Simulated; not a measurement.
Reactions of `S[PH][GaH2]`.

Computed with an electronic-structure code on PBE0-D4/def2-TZVP structures; ΔE is electronic, products minus reactants. CCSD(T)/CBS is the MP2 limit (def2-TZVPP, def2-QZVPP) plus CCSD(T) − MP2 in def2-TZVPP, frozen cores. This one scheme is used for every species, atoms too. Open shells (•) are unrestricted, without spin–orbit coupling. Spin–orbit coupling would lower the free atoms: a little for S; clearly for Ga. Bonds to Ga are less sure, by a few kJ/mol each and by 10 to 20 or more in all where they break to atoms, as the def2 sets lack core-valence functions. Scalar relativity is left out up to krypton. Each species was taken in one conformer, which may not be the lowest. Close contacts that the SMILES don't draw, and that count in the energies: Ga···S 2.53 Å in `S[PH][GaH2]`.

```
                                                            reaction  CCSD(T)/CBS(def2) (kJ/mol)
                                `S[PH][GaH2]` + H₂ → `PS` + `[GaH3]`                           ?
                `S[PH][GaH2]` + `C[SiH2]N` → `C[SiH2]NPS` + `[GaH3]`                          63
                           `S[PH][GaH2]` + PH₃ → `P[PH][GaH2]` + H₂S                          14
                            `S[PH][GaH2]` + H–F → `[F][GaH2]` + `PS`                         -28
                      `S[PH][GaH2]` + `CNC` → `C[N](C)[GaH2]` + `PS`                           4
                                `S[PH][GaH2]` → Ga• + 4 H• + P• + S•                           ?
                            `S[PH][GaH2]` + `BN` → `NBPS` + `[GaH3]`                           ?
`S[PH][GaH2]` + `F[SiH2]N[SiH3]` → `F[SiH2][N]([SiH3])[GaH2]` + `PS`                          -2
                  `S[PH][GaH2]` + `O[SiH3]` → `O[SiH2]PS` + `[GaH3]`                          44
                         `S[PH][GaH2]` + CH₃SH → `C[S][GaH2]` + `PS`                         -36
```

Question: Fill in the missing values. (Estimate.)

Answer: The calculation gave: `S[PH][GaH2]` + H₂ → `PS` + `[GaH3]`: +51.8 kJ/mol; `S[PH][GaH2]` → Ga• + 4 H• + P• + S•: +1733.6 kJ/mol; `S[PH][GaH2]` + `BN` → `NBPS` + `[GaH3]`: +66.2 kJ/mol.

Largest T1 diagnostic: 0.015, for `C[N](C)[GaH2]`.

Wall times of runs on species here (2 to 13 atoms): PBE0-D4/def2-TZVPP single point (21 runs), 0.05 to 13 s each on 2 to 4 threads, plus one NVIDIA H100 GPU for one of the runs; PBE0-D4/def2-TZVP relaxation (21 runs), 0.15 s to 2.9 min each on 2 to 4 threads, plus one NVIDIA H100 GPU for 2 of the runs; CCSD(T)/def2-QZVPP single point (11 runs), 0.15 to 47 s each on 2 to 4 threads, plus one NVIDIA H100 GPU for 3 of the runs; PBE0-D4/def2-TZVP vibrational analysis (19 runs), 0.15 s to 4 min each on 2 to 4 threads, plus one NVIDIA H100 GPU for one of the runs. They ran on various AMD EPYC, Arm Neoverse and Intel Xeon processors (where recorded). Some hosts and some GPUs were shared, and the program was a development build.
